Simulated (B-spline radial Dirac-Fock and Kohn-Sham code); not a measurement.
ΔSCF core binding energies without Breit or QED terms, calculated with a radial finite-basis atomic code.

A sound run for Ra⁶⁺ in the configuration [Xe] 4f14 5d10 6s2 6p2: The ground state converged in 10 iterations, with total energy -25020.08938 Ha, virial ratio 1.83612 and highest orbital energy -76.28 eV. ΔSCF binding energies: K (1s) 104616.9 eV, L3 (2p3/2) 15571.6 eV, M5 (3d5/2) 3189.0 eV.

A second run, with one unsound setting: The ground state had not converged after 72 iterations, with total energy -25020.08616 Ha, virial ratio 1.83612 and highest orbital energy -76.08 eV. ΔSCF binding energies: K (1s) 104616.9 eV, L3 (2p3/2) 15571.6 eV, M5 (3d5/2) 3189.1 eV (not all states converged, so these are not final).

```
iter   energy (Ha)        error
   1   -25011.23724299  2.93e+00
   2   -25019.11420450  3.18e-01
   3   -25019.19558307  3.06e-01
   4   -25019.27010485  2.95e-01
   5   -25019.33834875  2.83e-01
   6   -25019.40084513  2.73e-01
   7   -25019.45807978  2.62e-01
   8   -25019.51049760  2.52e-01
   9   -25019.55850603  2.43e-01
  17   -25019.82261059  1.77e-01
  25   -25019.95404881  1.29e-01
  33   -25020.01995330  9.39e-02
  41   -25020.05332110  6.84e-02
  49   -25020.07040777  4.98e-02
  57   -25020.07926580  3.64e-02
  65   -25020.08391705  2.66e-02
  72   -25020.08615921  2.02e-02
```

**Question.** Which fault fits the second run best?
A. nuclear radius in wrong units
B. damping too heavy
C. functional not served
D. mesh too coarse

**Answer.** B. The input had damp = 0.97; ndamp = 100: damp is so close to 1 that the orbitals hardly move in each step.
